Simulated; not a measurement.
`OC[SiH](O)F` at its PBE0-D4/def2-TZVP geometry, where that method's forces vanish. Charge 0, multiplicity 1.

```xyz
10

O     0.6084    0.4801    1.5053
C     0.7688   -0.5034    0.4762
Si   -0.4059   -0.0752   -0.9205
O    -1.9193    0.0772   -0.3355
F     0.1137    1.3360   -1.4794
H     0.9699    1.3103    1.1825
H     0.4979   -1.4638    0.9232
H     1.8151   -0.5903    0.1572
H    -0.4597   -1.0156   -2.0584
H    -1.9888    0.4448    0.5493
```

What forces (eV/Å) does r2SCAN-D4/def2-TZVPP give on these atoms in the Gaussian-basis code of the program? (Estimate.)

The program gave:
```
O1  -0.075  0.214  0.295
C2   0.030 -0.265 -0.306
Si3  0.038 -0.048 -0.023
O4  -0.053  0.002  0.003
F5   0.018  0.044 -0.008
H6   0.014  0.033 -0.034
H7   0.020  0.011  0.020
H8   0.019 -0.011  0.014
H9  -0.005  0.016  0.022
H10 -0.006  0.005  0.017
```

Wall-clock times of runs on this molecule (10 atoms): PBE0-D4/def2-TZVPP single point, 2.7 s; PBE0-D4/def2-TZVP vibrational analysis, 91 s. They ran on 4 threads of Arm Neoverse V1 (where recorded). Some hosts were shared, and the program was a development build.
